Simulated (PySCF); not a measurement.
## The 11-electron isoelectronic series, spin-free X2C

All values are computed (PySCF 2.14, energy differences of UHF-based or UKS calculations, no spin-orbit coupling). Each ion has its own even-tempered basis scaled to its charge (17s12p4d4f for the first); frozen: 1s2. Ionisation energies in eV, correlation energies of the ion in mhartree.

| ion | configuration | UHF | MP2 (outer shells) | CCSD (outer shells) | CCSD(T) (outer shells) | LDA | PBE | PBE0 | E_corr MP2 | E_corr CCSD(T) | NIST (with spin-orbit, Breit and QED) |
| --- | --- | --- | --- | --- | --- | --- | --- | --- | --- | --- | --- |
| Bi⁷²⁺ | [Ne] 3s1 (2S) | 9434.8 | 9435.6 | 9435.6 | 9435.6 | 9438.7 | 9445.6 | 9443.0 | -369.1 | -369.8 | 9430 ± 70 (t) |
| Po⁷³⁺ | [Ne] 3s1 (2S) | 9716.2 | 9717.0 | 9717.0 | 9717.0 | 9720.1 | 9727.2 | 9724.5 | -370.6 | -371.4 | 9710 ± 90 (t) |
| At⁷⁴⁺ | [Ne] 3s1 (2S) | 10003.2 | 10004.0 | 10004.0 | 10004.0 | 10007.1 | 10014.4 | 10011.7 | -372.3 | -373.0 | 9990 ± 90 (t) |
| Rn⁷⁵⁺ | [Ne] 3s1 (2S) | 10296.5 | 10297.4 | 10297.4 | 10297.4 | 10300.5 | 10307.9 | 10305.2 | -374.0 | -374.7 | 10290 ± 100 (t) |
| Fr⁷⁶⁺ | [Ne] 3s1 (2S) | 10594.9 | 10595.8 | 10595.8 | 10595.8 | 10598.9 | 10606.6 | 10603.8 | -375.6 | -376.3 | 10590 ± 110 (t) |
| Ra⁷⁷⁺ | [Ne] 3s1 (2S) | 10899.3 | 10900.2 | 10900.2 | 10900.2 | 10903.3 | 10911.2 | 10908.3 | -377.4 | -378.0 | 10890 ± 120 (t) |
| Ac⁷⁸⁺ | [Ne] 3s1 (2S) | 11210.5 | 11211.3 | 11211.3 | 11211.3 | 11214.5 | 11222.6 | 11219.6 | -379.2 | -379.9 | 11200 ± 120 (t) |
| Th⁷⁹⁺ | [Ne] 3s1 (2S) | 11527.0 | 11527.9 | 11527.9 | 11527.9 | 11531.1 | 11539.3 | 11536.4 | -381.1 | -381.7 | 11510 ± 140 (t) |
| Pa⁸⁰⁺ | [Ne] 3s1 (2S) | 11849.9 | 11850.8 | 11850.8 | 11850.8 | 11854.0 | 11862.5 | 11859.5 | -382.9 | -383.5 | 11840 ± 150 (t) |
| U⁸¹⁺ | [Ne] 3s1 (2S) | 12179.2 | 12180.0 | 12180.0 | 12180.0 | 12183.3 | 12192.0 | 12188.9 | -384.9 | -385.5 | 12160 ± 160 (t) |

Each ion has its own basis, so a series isn't perfectly smooth.

NIST values marked (s) are semi-empirical, (t) theoretical. Open shells are high-spin determinants of the terms that Hund's rules give.
